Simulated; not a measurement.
Fm+, 99 electrons, occupied as [Rn] 5f12 7s0.5 6d0.5 (fractional occupations, a model configuration).

Method: non-relativistic Kohn-Sham, MS2 meta-GGA, spin-unpolarised, spherical densities, point nucleus; meta-GGA in the generalised Kohn-Sham scheme; relativity is left out, which matters for an element this heavy; computed with a radial shooting solver on a logarithmic mesh with Libxc functionals.

Energy parts (hartree):
| part | energy |
|---|---|
| total | -31285.7632 |
| kinetic | 31279.9017 |
| electron-nucleus | -74237.6990 |
| Hartree | 12170.1311 |
| exchange-correlation | -498.0971 |

Orbitals (lengths in bohr, moments of r in powers of bohr):
orbital	occ.	eigenvalue (hartree)	<r^4>
1s	2	-4392.146	2.340e-07
2s	2	-774.8834	0.00003609
2p	6	-751.5677	0.00002229
3s	2	-200.6682	0.001131
3p	6	-189.0755	0.0009738
3d	10	-167.5759	0.0006106
4s	2	-52.90346	0.02044
4p	6	-47.37853	0.02068
4d	10	-37.09203	0.02058
4f	14	-22.74056	0.01867
5s	2	-11.62266	0.3325
5p	6	-9.36839	0.3922
5d	10	-5.37839	0.5992
5f	12	-0.68894	3.429
6s	2	-1.61616	9.951
6p	6	-1.02224	17.70
6d	0.5	-0.24983	189.0
7s	0.5	-0.26674	617.4

The highest occupied level is 6d at -6.798 eV. Summed over all electrons, <r^2> = 70.53 bohr^2, which gives a Langevin (diamagnetic) susceptibility term of -55.9 x 10^-6 cm^3/mol. The density falls to 0.001 e/bohr^3 at r = 4.29 bohr. The electron density at the nucleus is 7.239e+05 e/bohr^3.

The calculation behind this took 0.14 s of wall time on one thread of AMD EPYC 7R43. The host was shared with other jobs, which can slow a run.
